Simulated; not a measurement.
Effect of the nuclear size on the berkelium ion Bk48+, [Kr] 4d10 4f3. Method: Dirac Kohn-Sham, PBE, spin-unpolarised, spherical densities, finite nucleus; open shells fill j = l - 1/2 first; Fermi nuclear charge, rms radius 5.82 fm; computed with a radial shooting solver on a logarithmic mesh with Libxc functionals. The rms radius is varied about that value; shifts are against it.

| rms radius (fm) | total energy shift (eV) | density at nucleus (e/bohr^3) | 1s1/2 shift (meV) | 2s1/2 shift (meV) | 4s1/2 shift (meV) | 4p1/2 shift (meV) | 4f5/2 shift (meV) | 5s1/2 (empty) shift (meV) | 5p1/2 (empty) shift (meV) |
|---|---|---|---|---|---|---|---|---|---|
| 5.2105 | -116 | 1.013e+07 | -44100 | -7860 | -588 | -58.6 | 15.0 | -232 | -24.4 |
| 5.5478 | -51.7 | 9.727e+06 | -19700 | -3520 | -263 | -26.3 | 6.72 | -104 | -10.9 |
| 5.8153 | 0 | 9.437e+06 | 0.000 | 0.000 | 0.000 | 0.000 | 0.000 | 0.000 | 0.000 |
| 6.1526 | 66.4 | 9.101e+06 | 25300 | 4510 | 338 | 33.8 | -8.63 | 133 | 14.1 |
| 6.8097 | 200 | 8.525e+06 | 76200 | 13600 | 1010 | 102 | -25.9 | 400 | 42.3 |

Slopes of the eigenvalues against <r^2> in GHz/fm^2, as finite differences over the two radii next to the reference (eigenvalue slopes, not the field-shift constants of lines): 1s1/2 1540000, 2s1/2 274000, 4s1/2 20500, 4p1/2 2050, 4f5/2 -525, 5s1/2 (empty) 8090, 5p1/2 (empty) 853.

Timing: 5 timed runs behind this needed 0.12 s of wall time each, on one thread (processor not recorded).
